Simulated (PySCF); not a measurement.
Species: In3P3 cluster started as a six-membered ring, charge 0, multiplicity 1, gas phase. Level: CAM-B3LYP-D3(BJ)/def2-SVP // PBE0-D3(BJ)/def2-SVP (PySCF). The multiplicity was assumed; other spin states weren't computed. def2 core potentials replace the inner electrons of In. The geometry has D3h symmetry (within 0.05 Å) and had no frequency check at the DFT level, so a distortion to lower symmetry isn't ruled out. 1 Ha = 27.2114 eV.

Relaxed geometry of the parent:
```xyz
6

In     1.7969    -0.0007    -0.0003
P      1.3823     2.3918    -0.0009
In    -0.8978     1.5566     0.0000
P     -2.7625     0.0012     0.0012
In    -0.8991    -1.5558     0.0002
P      1.3803    -2.3930    -0.0003
```

```tsv
state (all at the geometry of the parent)	total energy (Ha)
parent, N electrons	-1594.13151
N − 1 electrons	-1593.86212
N + 1 electrons	-1594.22343
```

The lowest singlet excitation (Tamm–Dancoff, same level and geometry) is 0.99 eV; the HOMO lies at -6.88 eV against the vacuum level. Excitations are Tamm–Dancoff values on a coarser integration grid. The basis has no diffuse functions, so Rydberg states are missing or too high.

Task: Work out the vertical ionisation energy, the vertical electron affinity and the fundamental gap. How much is the lowest singlet exciton bound, and how far is −ε(HOMO) from the ionisation energy?

Result: IE = E(N − 1) − E(N) = 0.26939 Ha = 7.33 eV. EA = E(N) − E(N + 1) = 0.09192 Ha = 2.50 eV. Both are measured against an electron at rest far away. Fundamental gap IE − EA = 4.83 eV. The basis has no diffuse functions, which puts the anion too high, so the affinity is too small and the gap too large. Exciton binding = fundamental gap − S1 = 4.83 − 0.99 = 3.84 eV for the lone molecule; screening in a film lowers it. IE − (−ε(HOMO)) = 7.33 − 6.88 = 0.45 eV, which is zero for the exact functional.
